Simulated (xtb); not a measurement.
C6H13O, charge -1, singlet, at a GFN2-xTB geometry (a state made from the parent by changing its charge); GFN1-xTB (xtb 6.7.1).

The xtb input:
```
$ xtb mol.xyz --gfn 1 --chrg -1 --uhf 0 --json

# file mol.xyz
20

C     -1.66240761     0.91612815    -1.03919234
C     -1.21164689     0.73611665     0.40784467
C     -1.72948935    -0.59352241     0.94845435
C      0.31484495     0.75695069     0.52320875
C      1.07246682    -0.28243714    -0.41446701
C      2.59080351    -0.14892106    -0.00569750
O      0.62749539    -1.51180185    -0.40262996
H     -1.31313753     0.06666708    -1.61726338
H     -1.24454271     1.82816987    -1.46573938
H     -2.75141336     0.96843290    -1.10434558
H     -1.62587852     1.57336493     1.00371888
H     -1.09267979    -1.36077467     0.49048264
H     -2.77827972    -0.75328923     0.69340865
H     -1.62169504    -0.64051895     2.03214957
H      0.57966852     0.53037313     1.56095642
H      0.68642087     1.76348990     0.29181567
H      1.03649173     0.20477947    -1.45866090
H      2.93693058     0.88599766    -0.06547992
H      2.72732463    -0.51426828     1.01159682
H      3.19339871    -0.76389844    -0.67250524
```

The log (banner, timings and long lists left out):

```
   ID    Z sym.   atoms
    1    6 C      1-6
    2    8 O      7
    3    1 H      8-20

           -------------------------------------------------
          |                Calculation Setup                |
           -------------------------------------------------

           -------------------------------------------------
          |                 G F N 1 - x T B                 |
           -------------------------------------------------

          ...................................................
          :                      SETUP                      :
          :.................................................:
          :  # basis functions                  54          :
          :  # atomic orbitals                  54          :
          :  # shells                           40          :
          :  # electrons                        44          :
          :  # halogen bonds                     0          :
          :  max. iterations                   250          :
          :  Hamiltonian                  GFN1-xTB          :
          :  restarted?                      false          :
          :  GBSA solvation                  false          :
          :  PC potential                    false          :
          :  electronic temp.          300.0000000     K    :
          :  accuracy                    1.0000000          :
          :  -> integral cutoff          0.2500000E+02      :
          :  -> integral neglect         0.1000000E-07      :
          :  -> SCF convergence          0.1000000E-05 Eh   :
          :  -> wf. convergence          0.2000000E-04 e    :
          :  Broyden damping             0.4000000          :
          :  net charge                         -1          :
          :  unpaired electrons                  0          :
          ...................................................

 iter      E             dE          RMSdq      gap      omega  full diag
   1    -24.7998408 -0.247998E+02  0.795E+00    6.58       0.0  T
   2    -24.8798025 -0.799617E-01  0.478E+00    5.52       1.0  T
   3    -24.8812609 -0.145844E-02  0.756E-01    4.39       1.0  T
   4    -24.8829901 -0.172917E-02  0.923E-02    4.74       1.0  T
   5    -24.8830464 -0.563235E-04  0.120E-02    4.79       1.9  T
   6    -24.8830477 -0.130983E-05  0.345E-03    4.79       6.5  T
   7    -24.8830478 -0.649980E-07  0.797E-04    4.80      28.1  T
   8    -24.8830478 -0.344316E-08  0.135E-04    4.80     165.4  T
[...]
         :: total energy             -24.613299383734 Eh    ::
[...]
    16H    -0.02385  0.03159   1.024  0.000  0.000
    17H    -0.08570 -0.02591   1.086  0.000  0.000
    18H    -0.02977  0.02192   1.030  0.000  0.000
    19H    -0.00575  0.04810   1.006  0.000  0.000
    20H    -0.00557  0.04794   1.006  0.000  0.000

Wiberg/Mayer (AO) data.
largest (>0.10) Wiberg bond orders for each atom

 ---------------------------------------------------------------------------
     #   Z sym  total        # sym  WBO       # sym  WBO       # sym  WBO
 ---------------------------------------------------------------------------
     1   6 C    3.994 --     2 C    1.006    10 H    0.988     9 H    0.988
                             8 H    0.983
     2   6 C    3.993 --     3 C    1.008     1 C    1.006     4 C    0.996
                            11 H    0.974
     3   6 C    3.983 --     2 C    1.008    13 H    0.989    14 H    0.988
                            12 H    0.944
     4   6 C    3.970 --     2 C    0.996    16 H    0.981    15 H    0.977
                             5 C    0.907
     5   6 C    3.969 --     7 O    1.187    17 H    0.929     6 C    0.925
                             4 C    0.907
     6   6 C    3.975 --    18 H    0.991    20 H    0.987    19 H    0.987
                             5 C    0.925
     7   8 O    1.537 --     5 C    1.187
     8   1 H    1.014 --     1 C    0.983
     9   1 H    1.011 --     1 C    0.988
    10   1 H    1.011 --     1 C    0.988
    11   1 H    1.012 --     2 C    0.974
    12   1 H    1.030 --     3 C    0.944
    13   1 H    1.008 --     3 C    0.989
    14   1 H    1.011 --     3 C    0.988
    15   1 H    1.013 --     4 C    0.977
    16   1 H    1.013 --     4 C    0.981
    17   1 H    1.018 --     5 C    0.929
    18   1 H    1.013 --     6 C    0.991
    19   1 H    1.023 --     6 C    0.987
    20   1 H    1.026 --     6 C    0.987
 ---------------------------------------------------------------------------

Topologies differ in total number of bonds
Writing topology from bond orders to xtbtopo.mol

 dipole moment from electron density (au)
     X       Y       Z
  -0.8983   2.2679   0.4949  total (Debye):    6.326

           -------------------------------------------------
          | TOTAL ENERGY              -24.613299383734 Eh   |
          | GRADIENT NORM               0.024764058224 Eh/α |
          | HOMO-LUMO GAP               4.798359960683 eV   |
           -------------------------------------------------

normal termination of xtb
```
